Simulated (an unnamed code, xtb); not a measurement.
One start, two levels: [Al(Me)2H]+, start shape: trigonal planar.

```xyz
10

Al    -0.0394     0.5646    -0.5159
C      1.6487    -0.4638    -0.2954
H      1.9605    -0.9493    -1.2287
H      1.5555    -1.2562     0.4581
H      2.4957     0.1565     0.0194
C     -1.6228     0.1297     0.6070
H     -2.5542     0.1854     0.0288
H     -1.7461     0.8072     1.4597
H     -1.5764    -0.8810     1.0312
H     -0.1214     1.7070    -1.5644
```
Charge +1, spin multiplicity 2.

With GFN2-xTB as run in xtb 6.7.1 the first stationary point (minimum) lies 3.55 kcal/mol below the start; the intended bonds are there, in a shape that is planar with angles of 100°, 111° and 149°; point group C1, close to Cs.

What does B3LYP (VWN5)/def2-TZVP, unrestricted in the unnamed code give from the same start?

The same connectivity: the first stationary point (minimum) lies 15.3 kcal/mol below the start; the intended bonds are there, in a shape that is planar with angles of 105°, 108° and 147°; point group Cs.
Bond lengths (Å): Al1–C2 2.243, Al1–C6 1.941, Al1–H10 1.559, C2–H3 1.090, C2–H4 1.083, C2–H5 1.090, C6–H7 1.096, C6–H8 1.091, C6–H9 1.091; angles (°): C2–Al1–C6 104.8, C2–Al1–H10 107.9, C6–Al1–H10 147.3, Al1–C2–H3 94.9, Al1–C2–H4 107.6, Al1–C2–H5 94.9, H3–C2–H4 117.8, H3–C2–H5 117.0, H4–C2–H5 117.8, Al1–C6–H7 105.4, Al1–C6–H8 111.4, Al1–C6–H9 111.4, H7–C6–H8 109.7, H7–C6–H9 109.7 (the first ones only). GFN2-xTB: This xTB method has no spin polarisation; the multiplicity only sets the occupations.
B3LYP (VWN5): <S²> = 0.76. Bonds are judged by distance (1.2 times the sum of covalent radii, 1.32 for bridging hydrogen, 1.5 where pieces are held stiffly; atoms across a flat four-ring of two O, N, S or halogen bridges, and doubly bridged s-block atoms, are not joined).
